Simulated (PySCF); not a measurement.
C$_{2}$H$_{5}$O$_{2}$, charge +1, singlet, at a GFN2-xTB geometry.

Here is a job for PySCF.
```python
from pyscf import gto, scf, ci

mol = gto.M(
    atom='''
C    -0.05075687    0.03312616   -0.00106988
O     0.11377432    1.30478316   -0.05777828
O    -1.23877575   -0.41055690    0.02708311
H    -1.95695509    0.25637179    0.00329567
C     1.04903561   -0.93384435    0.03298616
H     2.03083415   -0.46821058    0.00540150
H     0.96274621   -1.55815232    0.92681972
H     0.94995395   -1.63357894   -0.80169884
H     1.02375979    1.65406907   -0.07975445
''',
    basis='def2-svp',
    charge=1,
    verbose=4,
    max_memory=1800,
)

mf = scf.RHF(mol)
mf.kernel()

myci = ci.CISD(mf, frozen=4)
myci.kernel()
print('E(CISD) = %.10f' % myci.e_tot)
```

Question: What does this run give for the total energy, SCF-reference Mulliken (on the basis functions themselves) charges in atom order, number of basis functions, SCF-reference HOMO energy, SCF-reference HOMO-LUMO gap?

Answer: 
| Property | Result |
|---|---|
| total energy | -457.066301 Ry |
| SCF-reference Mulliken (on the basis functions themselves) charges in atom order | C1 0.47, O2 -0.22, O3 -0.19, H4 0.30, C5 -0.08, H6 0.11, H7 0.16, H8 0.16, H9 0.30 |
| number of basis functions | 81 |
| SCF-reference HOMO energy | -21.12 eV |
| SCF-reference HOMO-LUMO gap | 18.31 eV |
